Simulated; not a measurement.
Reactions of `N[SiH2][Si](N)(F)F`.

Program: an electronic-structure code. Geometries: PBE0-D4/def2-TZVP. ΔE: electronic, gas phase. CCSD(T)/CBS adds triple-zeta CCSD(T) − MP2 to the extrapolated MP2 energy (def2 sets, frozen cores). This one scheme is used for every species. Functionals use def2-TZVPP. Each species was taken in one conformer, which may not be the lowest.

```
                                                                  reaction  CCSD/CBS(def2) (kcal/mol)  B2PLYP (kcal/mol)  HF/CBS(def2) (kcal/mol)  ωB97M-V (kcal/mol)
  `N[SiH2][Si](N)(F)F` + `N[SiH](O)S` → `N[SiH2]S[SiH](N)O` + `N[SiH](F)F`                      -24.7              -24.8                    -23.1               -25.6
`N[SiH2][Si](N)(F)F` + `N[SiH](N)Cl` → `N[SiH2]N[SiH](N)Cl` + `N[SiH](F)F`                      -22.4              -22.1                    -24.4               -22.8
        `N[SiH2][Si](N)(F)F` + `[SiH3]S` → `N[SiH2]S[SiH3]` + `N[SiH](F)F`                      -21.8              -21.4                    -22.8               -21.9
                    `N[SiH2][Si](N)(F)F` + H₂S → `N[SiH2]S` + `N[SiH](F)F`                      -19.7              -19.9                    -22.2               -19.7
                `N[SiH2][Si](N)(F)F` + CH₃OH → `CO[Si](N)(F)F` + `N[SiH3]`                      -33.0              -33.1                    -39.0               -32.8
                  `N[SiH2][Si](N)(F)F` + HCl → `N[Si](F)(F)Cl` + `N[SiH3]`                      -27.7              -28.1                    -32.3               -28.3
`N[SiH2][Si](N)(F)F` + `N[SiH](S)Cl` → `N[SiH2]S[SiH](N)Cl` + `N[SiH](F)F`                      -22.4              -21.8                    -21.9               -23.5
```

**Question.** Give the CCSD(T)/CBS values in the same order. (An estimate is asked.)

**Answer.** The program gave: -25.6, -22.4, -22.0, -19.5, -32.2, -27.2, -22.9 kcal/mol.

Largest T1 diagnostic: 0.012, for `N[SiH2][Si](N)(F)F`.

Wall-clock times of runs on species here (2 to 14 atoms): PBE0-D4/def2-TZVPP single point (17 runs), 0.2 to 15 s each on 2 to 4 threads, plus one NVIDIA H100 GPU for 4 of the runs; PBE0-D4/def2-TZVP vibrational analysis (11 runs), 1.5 s to 2.9 min each on 2 to 4 threads. They ran on various AMD EPYC and Arm Neoverse processors (where recorded). Some hosts and some GPUs were shared, and the program was a development build.
